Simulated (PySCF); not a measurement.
Isomers of C8H11PS, mass 170.032 u with the commonest isotopes. Level of theory: PBE0/pcSseg-1 in PySCF (dipole) on a GFN2-xTB geometry, gas phase. One conformer each, none proved a minimum here; rigid rotors.

Question: Order these by dipole moment, largest first.
A. `[CH2:1]=[CH:2][CH2:3][P@:4]1(=[S:5])[C:6]([CH3:7])=[C:8]1[CH:9]=[CH2:10]` with C1–C2–C3–P4 -101°, C2–C3–P4–S5 174°, C6–C8–C9–C10 171°
B. `[CH3:1][S:2][c:3]1[cH:4][p:5][c:6]([CH3:7])[cH:8][c:9]1[CH3:10]` with C1–S2–C3–C4 6°
C. `[CH2:1]=[CH:2][C:3]1=[C:4]([CH3:5])[P@:6]([CH3:7])(=[S:8])[CH:9]=[CH:10]1` with C1–C2–C3–C4 -175°
D. `[CH3:1][c:2]1[cH:3][cH:4][cH:5][c:6]([P@@H:7]([CH3:8])=[S:9])[cH:10]1` with C5–C6–P7–C8 67°

Answer: A (4.98 D), C (4.76 D), D (4.60 D), B (0.98 D).

Question: Order these by rotational constant B, smallest first.
A. `[CH2:1]=[CH:2][CH2:3][P@:4]1(=[S:5])[C:6]([CH3:7])=[C:8]1[CH:9]=[CH2:10]` with C1–C2–C3–P4 -101°, C2–C3–P4–S5 174°, C6–C8–C9–C10 171°
B. `[CH3:1][c:2]1[cH:3][cH:4][cH:5][c:6]([P@@H:7]([CH3:8])=[S:9])[cH:10]1` with C5–C6–P7–C8 67°
C. `[CH3:1][S:2][c:3]1[cH:4][p:5][c:6]([CH3:7])[cH:8][c:9]1[CH3:10]` with C1–S2–C3–C4 6°
D. `[CH2:1]=[CH:2][C:3]1=[C:4]([CH3:5])[P@:6]([CH3:7])(=[S:8])[CH:9]=[CH:10]1` with C1–C2–C3–C4 -175°

Answer: B (630.6 MHz), D (657.1 MHz), C (675.7 MHz), A (843.9 MHz).

Question: Order these by out-of-plane moment Σ m c² = (Ia + Ib − Ic)/2, smallest first.
A. `[CH2:1]=[CH:2][CH2:3][P@:4]1(=[S:5])[C:6]([CH3:7])=[C:8]1[CH:9]=[CH2:10]` with C1–C2–C3–P4 -101°, C2–C3–P4–S5 174°, C6–C8–C9–C10 171°
B. `[CH2:1]=[CH:2][C:3]1=[C:4]([CH3:5])[P@:6]([CH3:7])(=[S:8])[CH:9]=[CH:10]1` with C1–C2–C3–C4 -175°
C. `[CH3:1][S:2][c:3]1[cH:4][p:5][c:6]([CH3:7])[cH:8][c:9]1[CH3:10]` with C1–S2–C3–C4 6°
D. `[CH3:1][c:2]1[cH:3][cH:4][cH:5][c:6]([P@@H:7]([CH3:8])=[S:9])[cH:10]1` with C5–C6–P7–C8 67°

Answer: C (5.12 u·Å²), D (42.18 u·Å²), B (108.10 u·Å²), A (190.94 u·Å²).

```
                   SMILES  point group  Ia (u·Å²)  Ib (u·Å²)  Ic (u·Å²)      κ  μa (D)  μb (D)  μc (D)
   Cc1cccc([P@@H](C)=S)c1           C1     301.10     801.40    1018.14  -0.77    3.12    3.25    0.93
  C=CC[P@]1(=S)C(C)=C1C=C           C1     548.95     598.87     765.94   0.41    3.18    3.83    0.06
           CSc1cpc(C)cc1C      near Cs     282.35     747.98    1020.08  -0.72    0.76    0.60    0.17
C=CC1=C(C)[P@](C)(=S)C=C1           C1     284.54     769.05     837.40  -0.91    3.56    0.29    3.15
```

Run times: 4 timed runs behind this (PBE0/pcSseg-1 NMR shielding; inputs of 21 atoms) took 63 to 88 s of wall time each, on one thread of Arm Neoverse V1 or Arm Neoverse V2 (where recorded). Some hosts were shared with other jobs, which can slow a run.
